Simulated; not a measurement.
Correlation energies from several functionals, in hartree. Species: No2+ [Rn] 5f14; Yb [Xe] 4f14 6s2; Ba [Xe] 6s2; As [Ar] 3d10 4s2 4p3; Rn [Rn]. Calculated with a radial shooting solver on a logarithmic mesh with Libxc functionals: non-relativistic Kohn-Sham, r2SCAN, spin-polarised, spherical densities, point nucleus; meta-GGA in the generalised Kohn-Sham scheme. Every spin shell is full or empty, so the densities are truly spherical. Functionals are evaluated on that one density, not self-consistently.

PW92: No2+ -10.914; Yb -7.1103; Ba -5.3547; As -2.9280; Rn -8.9915
PZ: No2+ -10.927; Yb -7.1138; Ba -5.3558; As -2.9223; Rn -9.0019
Wigner: No2+ -5.4576; Yb -3.7649; Ba -2.9688; As -1.6711; Rn -4.6461
Chachiyo: No2+ -10.804; Yb -7.0283; Ba -5.2865; As -2.8829; Rn -8.8947
PBE: No2+ -6.5866; Yb -4.1299; Ba -3.0097; As -1.5601; Rn -5.3257
PW91: No2+ -7.0425; Yb -4.4375; Ba -3.2496; As -1.6936; Rn -5.7083
AM05: No2+ -10.342; Yb -6.6773; Ba -4.9942; As -2.7032; Rn -8.4812
OP (B88): No2+ -5.5391; Yb -3.6472; Ba -2.7445; As -1.4968; Rn -4.5785
TPSS: No2+ -6.5829; Yb -4.1304; Ba -3.0124; As -1.5628; Rn -5.3234
revTPSS: No2+ -6.6275; Yb -4.1703; Ba -3.0502; As -1.5879; Rn -5.3689
SCAN: No2+ -6.6421; Yb -4.1957; Ba -3.0121; As -1.5687; Rn -5.3419
B95: No2+ -8.2396; Yb -5.1158; Ba -3.6869; As -1.8599; Rn -6.6058
Tao-Mo: No2+ -6.4698; Yb -4.0306; Ba -2.9106; As -1.4880; Rn -5.2061

Timing: 5 timed runs behind this took 0.27 to 0.48 s of wall time each (median 0.38 s), on one thread (processor not recorded).
